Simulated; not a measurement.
H$_{3}$F$_{2}$GaO$_{2}$ (SMILES O.[OH][Ga]([F])[F]), singlet, geometry from GFN2-xTB (such geometries of metal compounds can be far from the true shape), atoms displaced at random by about 0.08 Å a coordinate; the program with HF/6-31G, gradient.

The input:
Input:
```yaml
crystal:
  periodic: [false, false, false]
  atoms:
    - {symbol: Ga, position_ang: [0.08861408, -0.14562418, -0.11180469]}
    - {symbol: F, position_ang: [0.93831670, 1.66470055, 0.02385092]}
    - {symbol: F, position_ang: [0.89036911, -1.48020913, 0.71103990]}
    - {symbol: O, position_ang: [-0.80186401, -0.11691831, -1.54050175]}
    - {symbol: H, position_ang: [-0.70507891, -0.80877628, -2.20383282]}
    - {symbol: O, position_ang: [-1.30166750, 0.34184639, 1.21762055]}
    - {symbol: H, position_ang: [-2.17054523, 0.83649117, 0.66746336]}
    - {symbol: H, position_ang: [-1.17194873, 0.91847552, 1.93097472]}
basis:
  gaussian:
    orbitals: 6-31G
hamiltonian:
  xc: hf
output: {forces: true}
```

Task: Write the output that the program gives for this input, abridged.

Result: 
```
Functional definition: HF
661 factors; integrals over basis functions are off by at most 3.2e-4 eV
mean field evaluation 1: about -61854.0209 eV, gradient 5.4e1 eV
mean field evaluation 2: about -61854.0300 eV, gradient 5.4e1 eV
mean field evaluation 4: about -61859.3443 eV, gradient 2.7e0 eV
mean field evaluation 8: about -61859.3727 eV, gradient 5.6e-2 eV
mean field -61859.37268616 eV, -2273.2900164275 hartree, gradient 5.9e-5 eV, S^2 0.000000; 0 other end points of the search recorded, 0 dependent functions left out
the calculation of the forces begins
reference -61859.37268616 eV, -2273.2900164275 hartree; 34, 34 occupied and 37, 37 virtual orbitals, 661 factors
Total energy: -61859.37268616 eV, -2273.2900164275 hartree
Atom 0 at     0.088614    -0.145624    -0.111805 Å, force     3.273209     3.777664     3.114837 eV/Å
Atom 1 at     0.938317     1.664701     0.023851 Å, force    -1.304052    -3.344075     0.134822 eV/Å
Atom 2 at     0.890369    -1.480209     0.711040 Å, force    -0.057009     0.212525    -0.366629 eV/Å
Atom 3 at    -0.801864    -0.116918    -1.540502 Å, force    -1.135687    -1.833963    -2.858872 eV/Å
Atom 4 at    -0.705079    -0.808776    -2.203833 Å, force    -0.557943     0.967865     0.139140 eV/Å
Atom 5 at    -1.301667     0.341846     1.217621 Å, force    -5.147750     2.442048    -4.240491 eV/Å
Atom 6 at    -2.170545     0.836491     0.667463 Å, force     3.987759    -2.865878     2.261851 eV/Å
Atom 7 at    -1.171949     0.918476     1.930975 Å, force     0.941475     0.643815     1.815340 eV/Å
Dipole moment:    -1.095701    -0.115711     0.203364 e Å
```
